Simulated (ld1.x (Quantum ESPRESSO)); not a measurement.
**radium: excitation energies, all-electron against TM**

* Element: radium
* Generator: ld1.x (Quantum ESPRESSO) 7.5
* Type: norm-conserving Troullier–Martins (Kleinman–Bylander form)
* Functional: PBEsol
* Relativity: scalar-relativistic
* Frozen core: [Xe] 4f14 5d10
* Valence charge: 10
* Reference configuration: 6s2 6p6 6d0 7s1.5 7p0.5
* Partial waves: 6s (bound): rc 1.70 bohr; 6p (bound): rc 2.55 bohr; 6d (bound, empty): rc 3.25 bohr
* Local potential: the d channel
* Core correction: a·sin(br)/r model core inside 1.80 bohr

Occupied shells without a wave of their own: 7p, 7s. They enter only through the test configuration that unscreens the potential, and ld1.x also counts them in the model core charge.

Energies are relative to the spin-unpolarised reference configuration 6s2 6p6 6d0 7s1.5 7p0.5; without spin polarisation the order of configurations can differ from experiment.

ld1.x takes every shell without a wave as core, so the model core holds the 7p, 7s electrons as well and exchange and correlation see them twice. This cancels in the reference configuration, but the file is broken for other ones, and its errors say nothing about a proper core correction.

```json
{"valence configuration": "6s2 6p6 6d0 7s2 7p0", "charge": "0", "ΔE all-electron (eV)": "-1.172", "error AE − PS (meV)": "+123"}
{"valence configuration": "6s2 6p6 6d0 7s1 7p0", "charge": "+1", "ΔE all-electron (eV)": "4.299", "error AE − PS (meV)": "-368"}
{"valence configuration": "6s2 6p6 6d0 7s0 7p0", "charge": "+2", "ΔE all-electron (eV)": "14.375", "error AE − PS (meV)": "-1519"}
{"valence configuration": "6s2 6p6 6d0.5 7s1.5 7p0", "charge": "0", "ΔE all-electron (eV)": "-0.178", "error AE − PS (meV)": "-16"}
{"valence configuration": "6s2 6p6 6d0 7s0 7p2", "charge": "0", "ΔE all-electron (eV)": "3.681", "error AE − PS (meV)": "-660"}
{"valence configuration": "6s2 6p5 6d0 7s2 7p0", "charge": "+1", "ΔE all-electron (eV)": "19.664", "error AE − PS (meV)": "+276"}
{"valence configuration": "6s2 6p6 6d0 7s1.5 7p0", "charge": "+0.5", "ΔE all-electron (eV)": "1.012", "error AE − PS (meV)": "-58"}
```

Levels in the configuration 6s2 6p5 6d0 7s2 7p0:

```csv
level,all-electron (eV),pseudo (eV)
6s,-44.359,-43.892
6p,-25.290,-24.972
7s,-9.054,-9.575
```

The potential misses its own reference levels by up to 0.3 eV.

The calculation behind this needed 2 s of wall time on one thread (processor not recorded).
